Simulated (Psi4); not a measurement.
NO, charge +1, singlet, at a GFN2-xTB geometry (a state made from the parent by changing its charge), atoms displaced at random by about 0.05 Å a coordinate. Base run: HF/STO-3G run with Psi4.

The Psi4 input:
```
memory 2 GB

molecule mol {
1 1
N     0.067043   -0.065144   -0.610842
O    -0.052839   -0.028657    0.552545
}

set {
  basis sto-3g
  reference rhf
}

optimize('scf')
print_variables()
```

Each row names what was changed in the base input (with any setting that the change needs).

| change | ΔE vs base (µEh) | optimiser steps |
|---|---|---|
| base | 0.0 | 5 |
| intrafrag_hess = lindh | 0.0 | 5 |
| hess_update = none | 0.0 | 9 |
| step_type = nr | 0.0 | 5 |
| intrafrag_step_limit = 0.05 | 0.0 | 5 |
| hess_update = powell | 0.0 | 5 |
| g_convergence = gau | 0.0 | 5 |
